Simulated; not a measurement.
Input file for CH8AlGeN:

```yaml
crystal:
  periodic: [false, false, false]
  atoms:
    - {symbol: C, position_ang: [-1.028786, 1.699895, -0.153602]}
    - {symbol: Ge, position_ang: [-0.909797, -0.223056, 0.243521]}
    - {symbol: N, position_ang: [0.857593, -0.752795, -0.677778]}
    - {symbol: Al, position_ang: [1.058233, -1.349368, 1.172340]}
    - {symbol: H, position_ang: [-0.193348, 2.233583, 0.301814]}
    - {symbol: H, position_ang: [-1.039083, 1.883205, -1.229250]}
    - {symbol: H, position_ang: [-1.953340, 2.095801, 0.272080]}
    - {symbol: H, position_ang: [-1.925944, -0.910829, -0.712345]}
    - {symbol: H, position_ang: [1.398892, 0.029881, -1.022564]}
    - {symbol: H, position_ang: [0.753279, -1.427118, -1.424524]}
    - {symbol: H, position_ang: [1.001277, -2.929078, 1.298758]}
    - {symbol: H, position_ang: [2.057925, -0.405320, 1.965650]}
basis:
  gaussian: {orbitals: def2-TZVPP}
correlation: {method: ccsd_t}
```

```sh
$ dft run in.yaml --threads 4 --pin off --events-out ev --progress --plain --max-ram 10444MiB
```

Output of the program, abridged:

```
Functional definition: HF
1546 factors; integrals over basis functions are off by at most 1.8e-3 eV
mean field evaluation 1: about -65693.1844 eV, gradient 3.9e1 eV
mean field evaluation 2: about -65693.3421 eV, gradient 4.0e1 eV
mean field evaluation 4: about -65697.1726 eV, gradient 4.0e0 eV
mean field evaluation 8: about -65697.2411 eV, gradient 2.4e-1 eV
mean field -65697.24152432 eV, -2414.3290948292 hartree, gradient 4.0e-6 eV, S^2 0.000000; 0 other end points of the search recorded, 0 dependent functions left out
16 core orbitals not correlated: weight in the atoms' cores, before any rotation towards them, 1.000 or more for the frozen orbitals, at most 0.000 for the correlated occupied ones
reference -65697.24152432 eV, -2414.3290948292 hartree; 17, 17 occupied and 231, 231 virtual orbitals, 1546 factors
second order -20.30408236 eV of doubles, -0.00000000 eV of singles
cycle   1  -20.73710986 eV  change   -4.3e-1 eV  update   1.0e-1
cycle   2  -21.36745968 eV  change   -6.3e-1 eV  update   3.1e-2
cycle   3  -21.45127665 eV  change   -8.4e-2 eV  update   1.4e-2
cycle   4  -21.44355105 eV  change    7.7e-3 eV  update   3.5e-3
cycle   5  -21.44412662 eV  change   -5.8e-4 eV  update   1.6e-3
cycle   6  -21.44388579 eV  change    2.4e-4 eV  update   4.3e-4
cycle   7  -21.44376149 eV  change    1.2e-4 eV  update   1.7e-4
cycle   8  -21.44378449 eV  change   -2.3e-5 eV  update   5.0e-5
cycle   9  -21.44378689 eV  change   -2.4e-6 eV  update   1.7e-5
perturbative correction -0.80633952 eV, -0.0296324308 hartree
Total energy: -65719.49165073 eV, -2415.1467718930 hartree
```

Hardware: 4 threads of an Arm Neoverse V1 on a shared host. Wall time 3.9 min, peak host memory 6.2 GiB.

Correlation energy per correlated electron: -0.654 eV. T1 diagnostic: 0.0112.
